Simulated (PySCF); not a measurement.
Isomers of C5H6SSi, mass 125.996 u with the commonest isotopes. Level of theory: B3LYP/def2-SVPD in PySCF (dipole) on a GFN2-xTB geometry, gas phase. One conformer each, none proved a minimum here; rigid rotors.

Question: Order these by out-of-plane moment Σ m c² = (Ia + Ib − Ic)/2, largest first.
A. `C#CC1=C[SiH2]CS1`
B. `[CH:1]#[C:2][CH2:3][C:4]1=[CH:5][S:6][SiH2:7]1` with C2–C3–C4–C5 -121°
C. `[CH:1]#[C:2][CH:3]([C:4]#[CH:5])[S:6][SiH3:7]` with C2–C3–S6–Si7 61°
D. `[CH:1]#[C:2][C:3]#[C:4][SiH2:5][S:6][CH3:7]` with C4–Si5–S6–C7 58°
E. `[CH:1]#[C:2][SiH:3]([C:4]#[CH:5])[S:6][CH3:7]` with C2–Si3–S6–C7 -58°

Answer: C (85.46 u·Å²), E (71.89 u·Å²), B (31.15 u·Å²), D (21.43 u·Å²), A (4.52 u·Å²).

Question: Order these by rotational constant B, smallest first.
A. `S1C[SiH2]C=C1C#C`
B. `[CH:1]#[C:2][CH:3]([C:4]#[CH:5])[S:6][SiH3:7]` with C2–C3–S6–Si7 61°
C. `[CH:1]#[C:2][C:3]#[C:4][CH2:5][S:6][SiH3:7]` with C4–C5–S6–Si7 -61°
D. `[CH:1]#[C:2][C:3]#[C:4][SiH2:5][S:6][CH3:7]` with C4–Si5–S6–C7 58°
E. `[CH:1]#[C:2][SiH:3]([C:4]#[CH:5])[S:6][CH3:7]` with C2–Si3–S6–C7 -58°
F. `[CH:1]#[C:2][CH2:3][C:4]1=[CH:5][S:6][SiH2:7]1` with C2–C3–C4–C5 -121°

Answer: D (753.7 MHz), C (826.3 MHz), F (1058 MHz), A (1334 MHz), B (1523 MHz), E (1604 MHz).

Question: Order these by rotational constant C, smallest first.
A. `[CH:1]#[C:2][CH:3]([C:4]#[CH:5])[S:6][SiH3:7]` with C2–C3–S6–Si7 61°
B. `[CH:1]#[C:2][C:3]#[C:4][SiH2:5][S:6][CH3:7]` with C4–Si5–S6–C7 58°
C. `[CH:1]#[C:2][SiH:3]([C:4]#[CH:5])[S:6][CH3:7]` with C2–Si3–S6–C7 -58°
D. `C(#C)C1SC[SiH2]C=1`
E. `[CH:1]#[C:2][C:3]#[C:4][CH2:5][S:6][SiH3:7]` with C4–C5–S6–Si7 -61°
F. `[CH:1]#[C:2][CH2:3][C:4]1=[CH:5][S:6][SiH2:7]1` with C2–C3–C4–C5 -121°

Answer: B (660.9 MHz), E (703.1 MHz), F (936.9 MHz), D (991.6 MHz), C (1086 MHz), A (1214 MHz).

| SMILES | point group | Ia (u·Å²) | Ib (u·Å²) | Ic (u·Å²) | κ | μa (D) | μb (D) | μc (D) |
| --- | --- | --- | --- | --- | --- | --- | --- | --- |
| C#CC#C[SiH2]SC | C1 | 137.08 | 670.50 | 764.73 | -0.94 | 1.22 | 0.61 | 1.06 |
| C#CCC1=CS[SiH2]1 | C1 | 124.27 | 477.46 | 539.42 | -0.92 | 1.37 | 0.29 | 0.88 |
| C#CC1=C[SiH2]CS1 | Cs | 139.74 | 378.95 | 509.65 | -0.74 | 0.85 | 0.67 | 0.01 |
| C#CC#CCS[SiH3] | C1 | 150.40 | 611.62 | 718.74 | -0.91 | 0.31 | 0.36 | 1.01 |
| C#C[SiH](C#C)SC | Cs | 294.23 | 315.00 | 465.45 | 0.64 | 0.98 | 0.00 | 1.64 |
| C#CC1=CC[SiH2]S1 | Cs | 125.84 | 386.00 | 502.80 | -0.80 | 1.21 | 1.85 | 0.00 |
| C#CC(C#C)S[SiH3] | near Cs | 255.54 | 331.78 | 416.40 | -0.19 | 0.44 | 0.04 | 1.16 |

Cost: 7 timed runs behind this (TDDFT B3LYP/def2-SVPD; inputs of 13 atoms) needed 29 to 70 s of wall time each (median 34 s), on one thread of Arm Neoverse N1 or Arm Neoverse V2. The hosts were shared with other jobs, which can slow a run.
